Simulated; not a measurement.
Reactions of GaH4NO2, SMILES `[NH2][Ga]([OH])[OH]`.

Isolated molecules relaxed with PBE0-D4/def2-TZVP; ΔE leaves out vibrations. CCSD(T)/CBS is the MP2 limit (def2-TZVPP, def2-QZVPP) plus CCSD(T) − MP2 in def2-TZVPP, frozen cores. This one scheme is used for every species. Elements past krypton have def2 core potentials. For Ga, Ge, Sn, V outer-core shells are correlated without core-valence functions, which leaves a few kJ/mol of doubt a bond. Scalar relativity is left out up to krypton. Each species was taken in one conformer, which may not be the lowest.

Q: Order these by ΔE at CCSD(T)/CBS, lowest first. (Best estimate.)
A. `[NH2][Ga]([OH])[OH]` + `[CH3][Al]([CH3])[CH2]F` → `[OH][Ga]([OH])[CH2]F` + `[CH3][Al]([CH3])[NH2]`
B. `[NH2][Ga]([OH])[OH]` + `[GeH3][GeH3]` → `[NH2][GaH][OH]` + `[OH][GeH2][GeH3]`
C. `[NH2][Ga]([OH])[OH]` + `[NH2][V](=[O])([OH])[Cl]` → `[OH][Ga]([OH])[Cl]` + `[NH2][V]([NH2])(=[O])[OH]`
D. `[NH2][Ga]([OH])[OH]` + `N[Si](F)(F)[SiH3]` → `[NH2][Ga]([NH2])[OH]` + `O[Si](F)(F)[SiH3]`
E. `[NH2][Ga]([OH])[OH]` + `CC[BH][SnH3]` → `C[CH2][Ga]([OH])[OH]` + `N[BH][SnH3]`
F. `[NH2][Ga]([OH])[OH]` + `C[O][Zn][O]C` → `C[O][Ga]([OH])[OH]` + `C[O][Zn][NH2]`
G. `[NH2][Ga]([OH])[OH]` + `CBB([SiH3])Cl` → `C[BH][Ga]([NH2])[OH]` + `OB([SiH3])Cl`
H. `[NH2][Ga]([OH])[OH]` + `NB(O)CO` → `[OH][Ga]([OH])[OH]` + `NCB(N)O`

A: E (-103.3 kJ/mol), G (-84.8 kJ/mol), A (-63.1 kJ/mol), H (-48.8 kJ/mol), D (-26.0 kJ/mol), C (-10.6 kJ/mol), F (-2.2 kJ/mol), B (+39.5 kJ/mol).

Largest T1 diagnostic: 0.033, for `[NH2][V](=[O])([OH])[Cl]`, so its coupled-cluster energy is less sure.

Wall times of runs on species here (6 to 13 atoms): PBE0-D4/def2-TZVPP single point (25 runs), 0.9 to 5.5 s each on 2 to 4 threads; PBE0-D4/def2-TZVP vibrational analysis (20 runs), 34 s to 3 min each on 2 to 4 threads, plus one NVIDIA H100 GPU for 2 of the runs. They ran on various AMD EPYC, Arm Neoverse and Intel Xeon processors (where recorded). Some hosts and some GPUs were shared, and the program was a development build.
